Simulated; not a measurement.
Compare A (`CN([SiH3])CF`) with its isomer B (`CC(N)[SiH2]F`).

Isolated molecules relaxed with PBE0-D4/def2-TZVP; ΔE leaves out vibrations. CBS: MP2 limit from def2 TZ/QZ plus the TZ coupled-cluster correction, frozen cores. Functionals use def2-TZVPP. B3LYP here is the variant with VWN-RPA as its local correlation; programs differ in this. Each species was taken in one conformer, which may not be the lowest.

A:

Z-matrix (Å, degrees):
```
C
N 1 1.452
H 1 1.095 2 109.9
H 1 1.095 2 112.7 3 120.8
H 1 1.092 2 110.0 3 -118.4
Si 2 1.733 1 119.3 3 151.0
C 2 1.401 1 115.6 3 -50.4
H 6 1.486 2 107.8 1 -52.3
H 6 1.490 2 114.3 1 67.2
H 6 1.484 2 106.9 1 -172.0
F 7 1.405 2 112.7 1 -72.9
H 7 1.095 2 110.9 1 45.0
H 7 1.092 2 110.7 1 168.2
```

B:

Z-matrix (Å, degrees):
```
C
C 1 1.520
H 1 1.093 2 110.1
H 1 1.095 2 111.3 3 -119.2
H 1 1.093 2 111.6 3 120.5
N 2 1.468 1 109.8 3 54.4
Si 2 1.880 1 111.8 3 179.0
H 2 1.097 1 108.2 3 -62.0
H 6 1.013 2 111.1 1 179.9
H 6 1.015 2 110.5 1 61.4
F 7 1.608 2 107.9 1 -176.0
H 7 1.488 2 109.6 1 -59.6
H 7 1.488 2 114.4 1 64.9
```

(1) Which is lower in electronic energy at CCSD(T)/CBS, and by how much? (Best estimate.)

(2) Give E(B) − E(A) in kJ/mol with B2PLYP, B3LYP, CCSD/def2-TZVPP, MP2/def2-TZVPP, r2SCAN-D4, ωB97M-V, PBE0-D4. (Best estimate.)

Largest T1 diagnostic: 0.011.

## Answers

(1) The program gave: B, by 157.5 kJ/mol.

(2) The calculation gave: B2PLYP -148.6, B3LYP -144.0, CCSD/def2-TZVPP -150.7, MP2/def2-TZVPP -157.7, r2SCAN-D4 -150.6, ωB97M-V -149.8, PBE0-D4 -147.4. None reverses the order clearly.

From PBE to PBE0 (25 % exact exchange), in def2-TZVPP and without D4, E(B) − E(A) moves by −3.1 kJ/mol. In def2-TZVPP, CCSD(T) changes the Hartree–Fock value by −8.7 kJ/mol (the triples alone add +0.5 kJ/mol) and MP2 changes it by −16.2 kJ/mol.

Wall-clock times of runs on species here (13 atoms): PBE0-D4/def2-TZVPP single point (2 runs), 2.3 to 3.6 s each; r2SCAN-D4/def2-TZVPP single point (2 runs), 3.2 to 6 s each; B97M-V/def2-TZVPP single point, 6 s; PBE0-D4/def2-TZVP relaxation (2 runs), 24 to 41 s each; PBE0-D4/def2-TZVP vibrational analysis, 2.2 min; CCSD(T)/def2-TZVPP single point (2 runs), 2.1 to 4.8 min each. They ran on 4 threads of Arm Neoverse V1 or Intel Xeon Platinum 8488C. The hosts were shared, and the program was a development build.
